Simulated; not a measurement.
Reactions of C2H9AlGe, SMILES `[CH3][AlH][CH2][GeH3]`.

Calculated with an electronic-structure code (gas phase, PBE0-D4/def2-TZVP geometries, no zero-point term in ΔE). CCSD(T)/CBS adds triple-zeta CCSD(T) − MP2 to the extrapolated MP2 energy (def2 sets, frozen cores). This one scheme is used for every species. Functionals use def2-TZVPP. Elements past krypton have def2 core potentials. For Br, Ge, Se, Sn outer-core shells are correlated without core-valence functions, which leaves a few kJ/mol of doubt a bond. Scalar relativity is left out up to krypton. One conformer a species, not always the lowest.

```csv
reaction,CCSD(T)/CBS(def2) (eV)
`[CH3][AlH][CH2][GeH3]` + `C[SiH2]O` → `O[SiH2][CH2][GeH3]` + `[CH3][AlH][CH3]`,0.07
`[CH3][AlH][CH2][GeH3]` + `[SiH3][SnH3]` → `[CH3][AlH][SnH2][SiH3]` + `[CH3][GeH3]`,?
`[CH3][AlH][CH2][GeH3]` + `NC[SiH3]` → `[CH3][AlH][NH]C[SiH3]` + `[CH3][GeH3]`,-0.93
`[CH3][AlH][CH2][GeH3]` + HBr → `[GeH3][Br]` + `[CH3][AlH][CH3]`,?
`[CH3][AlH][CH2][GeH3]` + `O[SiH2]O` → `[CH3][AlH][O][SiH2]O` + `[CH3][GeH3]`,-1.62
`[CH3][AlH][CH2][GeH3]` + `N=C=O` → `[CH3][AlH][N]=C=O` + `[CH3][GeH3]`,?
`[CH3][AlH][CH2][GeH3]` + `NC=[Se]` → `CNC=[Se]` + `[AlH2][CH2][GeH3]`,0.60
`[CH3][AlH][CH2][GeH3]` + `FCS` → `[CH3][AlH][S]CF` + `[CH3][GeH3]`,-1.12
`[CH3][AlH][CH2][GeH3]` + `[OH][AlH][CH2]F` → `C[O][AlH][CH2]F` + `[AlH2][CH2][GeH3]`,1.11
`[CH3][AlH][CH2][GeH3]` + CH₃SH → `C[S][GeH3]` + `[CH3][AlH][CH3]`,-0.45
```

**Question.** Fill in the missing values. (Estimate.)

**Answer.** The program gave: `[CH3][AlH][CH2][GeH3]` + `[SiH3][SnH3]` → `[CH3][AlH][SnH2][SiH3]` + `[CH3][GeH3]`: -0.44 eV; `[CH3][AlH][CH2][GeH3]` + HBr → `[GeH3][Br]` + `[CH3][AlH][CH3]`: -0.81 eV; `[CH3][AlH][CH2][GeH3]` + `N=C=O` → `[CH3][AlH][N]=C=O` + `[CH3][GeH3]`: -1.50 eV.

Largest T1 diagnostic: 0.018, for `N=C=O`.

Wall-clock times of runs on species here (2 to 15 atoms): PBE0-D4/def2-TZVPP single point (24 runs), 0.35 to 6.5 s each; PBE0-D4/def2-TZVP relaxation (24 runs), 2.5 s to 2.5 min each; CCSD(T)/def2-TZVPP single point (24 runs), 0.89 s to 6.7 min each; PBE0-D4/def2-TZVP vibrational analysis (19 runs), 3.5 s to 4.9 min each. They ran on 2 to 4 threads of various AMD EPYC, Arm Neoverse and Intel Xeon processors (where recorded). Some hosts were shared, and the program was a development build.
